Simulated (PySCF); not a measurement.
Static response to an electric field

Species: (Me2Al-mu-PH2)2, C₄H₁₆Al₂P₂.
Cartesian coordinates in Å at the PBE0-D3(BJ)/def2-SVP level; atoms count from 1:
```
atom  x, y, z in Å
Al1    0.2321    1.0174    1.4963
C2    -0.9563    2.5405    1.8555
C3     1.7344    0.4423    2.6271
P4    -1.0735   -0.9604    0.8164
Al5   -0.2616   -1.0068   -1.5123
C6     1.0119   -2.4891   -1.7233
C7    -1.7313   -0.5565   -2.7368
P8     0.9627    1.0321   -0.8592
H9    -0.3869    3.4832    1.9193
H10   -1.4837    2.4118    2.8161
H11   -1.7245    2.6737    1.0762
H12    1.3916    0.1799    3.6424
H13    2.2586   -0.4388    2.2214
H14    2.4813    1.2474    2.7325
H15   -0.8351   -2.1318    1.5774
H16   -2.4774   -0.8418    0.9688
H17    0.4905   -3.4605   -1.7602
H18    1.5845   -2.3899   -2.6612
H19    1.7417   -2.5396   -0.8985
H20   -2.3107    0.3179   -2.3978
H21   -2.4367   -1.3995   -2.8318
H22   -1.3563   -0.3288   -3.7489
H23    2.3638    1.0000   -1.0677
H24    0.6235    2.1969   -1.5917
```

Level: B3LYP/def2-SVPD (PySCF), static field, nuclei fixed, core orbitals frozen in the response. The polarisability tensor in these axes (au):

```
x   154.19   2.27   3.66
y     2.27 163.23  14.59
z     3.66  14.59 174.87
```

Problem. Give the principal values, the mean and the anisotropy Δα = √{½[(α1 − α2)² + (α2 − α3)² + (α1 − α3)²]}.

Solution. Principal values 153.26, 153.68 and 185.35 au; mean 164.10 au = 24.32 Å³ = 27.06 × 10⁻⁴⁰ C²·m²/J; Δα = 31.88 au (19 % of the mean).

Problem. What is the dipole moment?

Solution. 0.10 D at this geometry.

Problem. In TDDFT the mean static polarisability is Σ f/ω² over all singlet excitations (ω in hartree). How much of it do the 15 lowest give? Their energies (eV) and oscillator strengths: 4.77, 0.0001; 5.10, 0.0000; 5.60, 0.0021; 5.63, 0.1501; 5.67, 0.0016; 5.98, 0.0000; 6.07, 0.0001; 6.17, 0.0000; 6.25, 0.0967; 6.28, 0.0037; 6.30, 0.0657; 6.55, 0.0541; 6.59, 0.0012; 6.62, 0.0019; 6.63, 0.0002.

Solution. They add up to 7.71 au, 4.7 % of the 164.10 au; the largest single term is 3.50 au, from the state at 5.63 eV. Terms in order: 0.00, 0.00, 0.05, 3.50, 0.04, 0.00, 0.00, 0.00, 1.83, 0.07, 1.22, 0.94, 0.02, 0.03, 0.00 au. Higher excitations give the rest. The strengths listed sum to 0.377.

Problem. Find the Langevin capture rate constant for NH4+ (18.034 u) meeting this molecule (180.036 u), k = 2.342 × 10⁻⁹ cm³/s × √(α in Å³ / reduced mass in u).

Solution. The reduced mass is 16.39 u, so k = 2.85 × 10⁻⁹ cm³/s.

Problem. Traceless (Buckingham) quadrupole moment about the centre of nuclear charge: eigenvalues?

Solution. -7.94, -4.15, 12.10 D·Å. The values depend on the origin, since the dipole doesn't vanish. The electronic extent ⟨r²⟩ about the same centre is 2403 bohr², a root-mean-square distance of 2.65 Å for the 96 electrons.

Problem. What depolarisation ratio follows for Rayleigh scattering of linearly polarised light, taking the static tensor?

Solution. ρ = 3Δα²/(45ᾱ² + 4Δα²) = 3049.1/(1211745 + 4065.5) = 0.00251.

Isolated species at its PBE0-D3(BJ)/def2-SVP geometry (one conformer only).

Run time: the TDDFT B3LYP/def2-SVPD run behind this (24 atoms in its input) took 45 s of wall time on 2 threads of AMD EPYC 9R45, with a peak memory of 1.9 GiB. The host was shared with other jobs.
